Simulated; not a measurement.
The numbers below are computed, except where a source is named.
Pa2+, 89 electrons, occupied as [Rn] 5f2 6d1. Code: a radial shooting solver on a logarithmic mesh with Libxc functionals. Model: scalar-relativistic Kohn-Sham, LDA (Slater exchange, VWN5 correlation), spin-unpolarised, spherical densities, point nucleus; hard spherical wall at 2.5 bohr.

Radial electron density D(r) = 4 pi r^2 rho(r):

| r (bohr) | D(r) (e/bohr) |
|---|---|
| 0.002411 | 60.17 |
| 0.003139 | 77.94 |
| 0.004088 | 96.98 |
| 0.005366 | 115.1 |
| 0.006987 | 127.4 |
| 0.009171 | 130.9 |
| 0.01194 | 125.1 |
| 0.01555 | 116.6 |
| 0.02041 | 118.0 |
| 0.02658 | 138.1 |
| 0.03488 | 167.9 |
| 0.04542 | 177.5 |
| 0.05915 | 156.7 |
| 0.07764 | 141.0 |
| 0.1011 | 160.9 |
| 0.1327 | 166.5 |
| 0.1728 | 123.1 |
| 0.225 | 105.0 |
| 0.2953 | 122.4 |
| 0.3845 | 93.88 |
| 0.5047 | 50.04 |
| 0.6572 | 38.87 |
| 0.8558 | 29.29 |
| 1.123 | 17.82 |
| 1.463 | 14.08 |
| 1.92 | 7.075 |

D(r) has 4 maxima, at r = 0.00874, 0.0430, 0.120, 0.298 bohr, and minima at 0.0175, 0.0758, 0.213 bohr, inside which lie 1.84, 10.83, 30.14 electrons.

The calculation behind this took 0.23 s on one thread (processor not recorded).
